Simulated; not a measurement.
Bi47+, 36 electrons, occupied as [Kr]. Calculated with a radial shooting solver on a logarithmic mesh with Libxc functionals: scalar-relativistic Kohn-Sham, B86b exchange with PBE correlation, spin-polarised, spherical densities, point nucleus.

Normalised radial functions P(r) = r R(r), r in bohr:

r             3d       4d
0.001395  0.0002   0.0001
0.001773  0.0003   0.0002
0.002254  0.0006   0.0004
0.002865  0.0011   0.0007
0.003642  0.0021   0.0014
0.00463   0.0039   0.0026
0.005839  0.0072   0.0047
0.007423  0.0136   0.0089
0.009437  0.0253   0.0166
0.012     0.0469   0.0307
0.01525   0.0854   0.0559
0.01939   0.1526   0.0997
0.02465   0.2659   0.1728
0.03108   0.4406   0.2845
0.03951   0.7129   0.4550
0.05023   1.0942   0.6847
0.06386   1.5723   0.9502
0.08118   2.0818   1.1801
0.1032    2.4922   1.2438
0.1301    2.6357   0.9962
0.1654    2.4027   0.3267
0.2103    1.8136  -0.6553
0.2674    1.0831  -1.5721
0.3399    0.4830  -1.9501
0.4321    0.1486  -1.6067
0.5449    0.0304  -0.9096
0.6927    0.0033  -0.3221
0.8806    0.0002  -0.0653
1.119     0.0000  -0.0066

3d: eigenvalue -4892.4 eV, 0 radial nodes, <r> = 0.154 bohr, 90 % of the charge inside 0.237 bohr. 4d (empty): eigenvalue -2402.7 eV, 1 radial node at r = 0.180 bohr, <r> = 0.349 bohr, 90 % of the charge inside 0.507 bohr.

Run time: the calculation behind this needed 0.21 s of wall time on one thread of Arm Neoverse V2. The host was shared, so the time is rough.
